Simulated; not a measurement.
Input (CCSD(T)/aug-cc-pVDZ):

Input:
```yaml
crystal:
  periodic: [false, false, false]
  atoms:
    - {symbol: B, position_ang: [-0.63828070, 0.19445736, 0.00069969]}
    - {symbol: N, position_ang: [0.63078365, -0.32099861, -0.00354644]}
    - {symbol: H, position_ang: [-1.61807449, -0.55359993, -0.02141969]}
    - {symbol: H, position_ang: [-0.93312821, 1.40011256, 0.02575142]}
    - {symbol: H, position_ang: [1.32712062, 0.42819083, 0.01699493]}
basis:
  gaussian:
    orbitals: aug-cc-pVDZ
total_charge: -1
magnetization: {spin_polarized: false}
correlation: {method: ccsd_t, electrons: outside_noble_gas}
output: {forces: true}
```

Output:

```
Functional definition: HF
integrals: 0.05 GiB planned
709 factors; integrals over basis functions are off by at most 8.8e-4 eV
mean field: 0.13 GiB planned
mean field evaluation 1: about -2199.6712 eV, gradient 1.7e1 eV
mean field evaluation 2: about -2199.6715 eV, gradient 1.7e1 eV
mean field evaluation 4: about -2200.6600 eV, gradient 3.3e0 eV
mean field evaluation 8: about -2200.6974 eV, gradient 7.6e-4 eV
mean field evaluation 16: about -2200.6970 eV, gradient 2.1e-1 eV
mean field -2200.69744594 eV, -80.8741394519 hartree, gradient 8.6e-7 eV, S^2 0.000000; 0 other end points of the search recorded, 0 dependent functions left out
2 core orbitals not correlated
reference -2200.69744594 eV, -80.8741394519 hartree; 6, 6 occupied and 65, 65 virtual orbitals, 709 factors
densities: 0.24 GiB planned
second order -8.06283940 eV of doubles, -0.00000000 eV of singles
coupled cluster: 0.18 GiB planned
cycle   1  -8.30561592 eV  change   -2.4e-1 eV  update   8.3e-2
cycle   2  -8.55134844 eV  change   -2.5e-1 eV  update   2.7e-2
cycle   3  -8.63229548 eV  change   -8.1e-2 eV  update   1.6e-2
cycle   4  -8.63117833 eV  change    1.1e-3 eV  update   5.1e-3
cycle   5  -8.62916586 eV  change    2.0e-3 eV  update   2.6e-3
cycle   6  -8.62988527 eV  change   -7.2e-4 eV  update   9.5e-4
cycle   7  -8.62982648 eV  change    5.9e-5 eV  update   4.0e-4
cycle   8  -8.62966756 eV  change    1.6e-4 eV  update   1.9e-4
cycle   9  -8.62968068 eV  change   -1.3e-5 eV  update   8.7e-5
cycle  10  -8.62970386 eV  change   -2.3e-5 eV  update   3.9e-5
cycle  11  -8.62967222 eV  change    3.2e-5 eV  update   1.9e-5
cycle  12  -8.62968282 eV  change   -1.1e-5 eV  update   7.6e-6
cycle  13  -8.62968396 eV  change   -1.1e-6 eV  update   2.9e-6
perturbative correction -0.32953635 eV, -0.0121102376 hartree
the calculation of the forces begins
Total energy: -2209.65666625 eV, -81.2033847255 hartree
Atom 0 at    -0.638281     0.194457     0.000700 Å, force    -0.896587     0.313643     0.001880 eV/Å
Atom 1 at     0.630784    -0.320999    -0.003546 Å, force     0.877996    -0.758109    -0.011835 eV/Å
Atom 2 at    -1.618074    -0.553600    -0.021420 Å, force    -0.231818    -0.186151    -0.005436 eV/Å
Atom 3 at    -0.933128     1.400113     0.025751 Å, force    -0.017096     0.308355     0.006737 eV/Å
Atom 4 at     1.327121     0.428191     0.016995 Å, force     0.267505     0.322262     0.008655 eV/Å
Dipole moment:     0.136020     0.258494     0.006498 e Å
```
